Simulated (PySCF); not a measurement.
Ni(CS)(CO)3, C4NiO3S (singlet state).
SMILES: `[O+]#[C-]->[Ni](<-[C-]#[O+])(<-[C-]#[O+])<-[C-]#[S+]`

The closed-shell ground state was solved at several levels (PySCF, density fitting, gas phase, non-relativistic). Geometry: PBE0-D3(BJ)/def2-SVP; no solvent, vibrations or thermal averaging.

| level | basis functions | total energy (Eh) | HOMO (eV) | LUMO (eV) | gap (eV) | dipole (D) |
| --- | --- | --- | --- | --- | --- | --- |
| B3LYP/pcSseg-1 (pcSseg-2 on Ni) | 216 | -2284.7099 | -7.20 | -2.28 | 4.92 | 1.00 |
| wB97X-D/def2-SVPD | 210 | -2283.9474 | -9.28 | -0.47 | 8.81 | 1.01 |
| PBE0/pcSseg-1 (pcSseg-2 on Ni) | 216 | -2283.8278 | -7.46 | -2.11 | 5.35 | 0.95 |

(1) What might PBE/pcSseg-1 (pcSseg-2 on Ni) (216 basis functions) give for the same quantities?

(2) Over all these levels, which gives the widest orbital gap and which the narrowest?

(3) In the pcSseg-1 (pcSseg-2 on Ni) basis, how does the gap go with the fixed share of exact exchange?

(4) How far do the dipole and the HOMO energy spread over the levels?

## Answers

(1) Total energy -2283.8980 Eh, HOMO -6.32 eV, LUMO -2.97 eV, gap 3.35 eV, dipole 0.85 D.

(2) wB97X-D/def2-SVPD (range-separated hybrid) has the widest, 8.81 eV, and PBE/pcSseg-1 (pcSseg-2 on Ni) (GGA) the narrowest, 3.35 eV. Functional and basis both differ between the two, so the spread mixes both effects.

(3) PBE (0 %) 3.35 eV; B3LYP (20 %) 4.92 eV; PBE0 (25 %) 5.35 eV. Each rise in the share widens the gap here.

(4) The dipole runs from 0.85 to 1.01 D (mean 0.95 D) and the HOMO from -9.28 to -6.32 eV.

wB97X-D is run here without its empirical dispersion term; that term would change no orbital, density or response property at a fixed geometry.

Wall times with 9 atoms in the input: B3LYP/pcSseg-1 Ni:pcSseg-2 NMR shielding, 48 s; PBE0/pcSseg-1 Ni:pcSseg-2 NMR shielding, 63 s; TDDFT wB97X-D/def2-SVPD, 77 s; PBE/pcSseg-1 Ni:pcSseg-2 NMR shielding, 2.6 min. They ran on one thread of Arm Neoverse V1. Each time covers all that its run computed. The hosts were shared with other jobs, which can slow a run.
